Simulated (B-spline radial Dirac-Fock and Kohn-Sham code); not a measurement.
## Electron momentum distribution of Pu⁶¹⁺: Compton profiles

System: Pu⁶¹⁺ in the configuration [Ar] 3d10 4s2 4p3.

Calculated with a B-spline atomic structure program, using the impulse approximation on Dirac-Fock densities. pz is in atomic units of momentum; subshell profiles are per electron, for a selection of subshells; open shells are spread over both j values by their weights.

| pz | J total | J 2p1/2 | J 2p3/2 | J 4s1/2 | J 4p3/2 |
| --- | --- | --- | --- | --- | --- |
| 0 | 1.072 | 0.0123 | 0.0148 | 0.0930 | 0.0633 |
| 0.5 | 1.069 | 0.0123 | 0.0148 | 0.0918 | 0.0633 |
| 0.6 | 1.068 | 0.0123 | 0.0148 | 0.0913 | 0.0633 |
| 0.8 | 1.065 | 0.0123 | 0.0148 | 0.0900 | 0.0633 |
| 1 | 1.061 | 0.0123 | 0.0148 | 0.0883 | 0.0633 |
| 1.2 | 1.056 | 0.0123 | 0.0148 | 0.0864 | 0.0632 |
| 1.4 | 1.050 | 0.0123 | 0.0148 | 0.0841 | 0.0631 |
| 1.6 | 1.044 | 0.0123 | 0.0148 | 0.0816 | 0.0630 |
| 1.8 | 1.036 | 0.0123 | 0.0148 | 0.0788 | 0.0628 |
| 2 | 1.028 | 0.0123 | 0.0148 | 0.0758 | 0.0625 |
| 2.5 | 1.005 | 0.0123 | 0.0148 | 0.0676 | 0.0615 |
| 3 | 0.9783 | 0.0123 | 0.0148 | 0.0590 | 0.0598 |
| 4 | 0.9163 | 0.0123 | 0.0148 | 0.0421 | 0.0541 |
| 5 | 0.8492 | 0.0123 | 0.0148 | 0.0284 | 0.0456 |
| 7 | 0.7227 | 0.0123 | 0.0147 | 0.0148 | 0.0258 |
| 10 | 0.5820 | 0.0122 | 0.0145 | 0.0128 | 0.00893 |
| 15 | 0.4036 | 0.0117 | 0.0136 | 0.00594 | 0.00661 |
| 20 | 0.2610 | 0.0107 | 0.0119 | 0.00170 | 0.00316 |
| 30 | 0.1163 | 0.00792 | 0.00765 | 0.00119 | 0.000537 |
| 40 | 0.05891 | 0.00510 | 0.00417 | 0.000367 | 0.000480 |
| 60 | 0.02017 | 0.00180 | 0.00106 | 4.73e-05 | 0.000158 |
| 100 | 0.004929 | 0.000261 | 8.63e-05 | 3.14e-05 | 1.20e-05 |

J(0) = 1.072. The 4s1/2 subshell gives the largest part, 17 %.

Mean momentum ⟨p⟩ by subshell (a.u.): 1s1/2 116, 2s1/2 41.3, 2p1/2 53.5, 2p3/2 42.5, 3s1/2 20.9, 3p1/2 24.7, 3p3/2 21.6, 3d3/2 25.8, 3d5/2 24.8, 4s1/2 13.0, 4p1/2 14.6, 4p3/2 13.4.
